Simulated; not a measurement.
Program: an electronic-structure code. Geometries: PBE0-D4/def2-TZVP. ΔE: electronic, gas phase. CCSD(T)/CBS adds triple-zeta CCSD(T) − MP2 to the extrapolated MP2 energy (def2 sets, frozen cores). One conformer a species, not always the lowest.

`[AlH2][B]([SiH3])[SiH3]` + `O=CN[SiH3]` → `O=C[N]([AlH2])[SiH3]` + `[SiH3]B[SiH3]`  (cleavage of the Al–B bond)

```csv
species,MP2/def2-QZVPP energy (Eh)
`[AlH2][B]([SiH3])[SiH3]`,-849.58103
`O=CN[SiH3]`,-459.93271
`O=C[N]([AlH2])[SiH3]`,-702.54875
`[SiH3]B[SiH3]`,-607.00331
```

**Question.** Work out ΔE.

**Answer.** ΔE = (-702.54875) + (-607.00331) − (-849.58103) − (-459.93271) = -0.03832 Eh = -100.6 kJ/mol. CCSD(T)/CBS gives -91.9 kJ/mol.

Largest T1 diagnostic among the species: 0.015.

From PBE to PBE0 (25 % exact exchange), in def2-TZVPP and without D4, ΔE moves by −4.8 kJ/mol.

Wall times of runs on species here: PBE0-D4/def2-TZVP vibrational analysis (2 runs), 1.8 to 1.9 min each. They ran on 2 threads of Arm Neoverse V2 or Intel Xeon Platinum 8375C. Shared hosts; development build.
